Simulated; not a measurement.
Reactions of methylamine (`CN`).

Gas-phase electronic energies from the program, PBE0-D4/def2-TZVP geometries. CCSD(T)/CBS adds triple-zeta CCSD(T) − MP2 to the extrapolated MP2 energy (def2 sets, frozen cores). This one scheme is used for every species, atoms too. Open shells (•) are unrestricted, without spin–orbit coupling. Spin–orbit coupling would lower the free atoms: a little for C, Cl. Each species was taken in one conformer, which may not be the lowest.

Question: Order these by ΔE at CCSD(T)/CBS, lowest first. (Best estimate.)
A. CH₃NH₂ + `[OH]`• → `C[NH]`• + H₂O
B. CH₃NH₂ + `F[C](F)F`• → `[CH2]N`• + `FC(F)F`
C. CH₃NH₂ + `O[SiH2]CS` → `CSC[SiH2]O` + NH₃
D. CH₃NH₂ + `[SiH3]`• → `[CH2]N`• + SiH₄
E. CH₃NH₂ → C• + 5 H• + N•
F. CH₃NH₂ + Cl• → `[CH2]N`• + HCl
G. CH₃NH₂ + H• → `C[NH]`• + H₂

Answer: A (-75.4 kJ/mol), B (-57.3 kJ/mol), C (-39.8 kJ/mol), F (-29.0 kJ/mol), G (-6.5 kJ/mol), D (+14.7 kJ/mol), E (+2437.2 kJ/mol).

Largest T1 diagnostic: 0.016, for `[CH2]N`•.

Wall times of runs on species here: PBE0-D4/def2-TZVP vibrational analysis (14 runs), 0.15 s to 3.4 min each. They ran on 2 to 4 threads of various AMD EPYC and Arm Neoverse processors (where recorded). Some shared hosts; development build.
